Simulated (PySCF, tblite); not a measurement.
Isomers of C7H5Cl, one GFN2-xTB conformer each. Single-point energies are computed at PBE0/pcSseg-1 (PySCF, gas phase, no added dispersion term), electronic only.

```tsv
SMILES	GFN2-xTB relative energy (kcal/mol)
C=CC#CC#CCCl	27.7
C#CC1=C[C@@H](Cl)C=C1	0.0
```

Problem. What does PBE0/pcSseg-1 give for the same structures?

Solution. 
```tsv
SMILES	PBE0/pcSseg-1 E (Eh)	PBE0/pcSseg-1 (kcal/mol)	GFN2-xTB (kcal/mol)	point group
C#CC1=C[C@@H](Cl)C=C1	-729.31251	0.0	0.0	C1
C=CC#CC#CCCl	-729.27020	26.6	27.7	Cs
```

Both levels put the same isomer lowest. 

Problem. Which frontier levels, dipoles and rotational constants go with these structures?

Solution. 
| SMILES | HOMO (eV, PBE0/pcSseg-1) | LUMO (eV) | dipole (D) | A, B, C (MHz) |
| --- | --- | --- | --- | --- |
| C#CC1=C[C@@H](Cl)C=C1 | -6.78 | -1.98 | 1.70 | 4766, 964.7, 855.2 |
| C=CC#CC#CCCl | -6.91 | -1.69 | 2.34 | 11079, 428.1, 413.3 |

Problem. What happens when harmonic zero-point energies from GFN2-xTB frequencies are added?

Solution. 
```tsv
SMILES	ZPE (kcal/mol)	electronic (kcal/mol)	with ZPE (kcal/mol)
C#CC1=C[C@@H](Cl)C=C1	56.5	0.0	0.0
C=CC#CC#CCCl	54.9	26.6	24.9
```

The zero-point energies span 1.6 kcal/mol. The order is unchanged.

Wall time of the runs with 13 atoms in the input, where recorded: PBE0/pcSseg-1 NMR shielding in PySCF (2 runs), 24 to 32 s each. They ran on one thread of Arm Neoverse V1 (where recorded). The times give a sense of scale. Some hosts were shared with other jobs, which can slow a run.
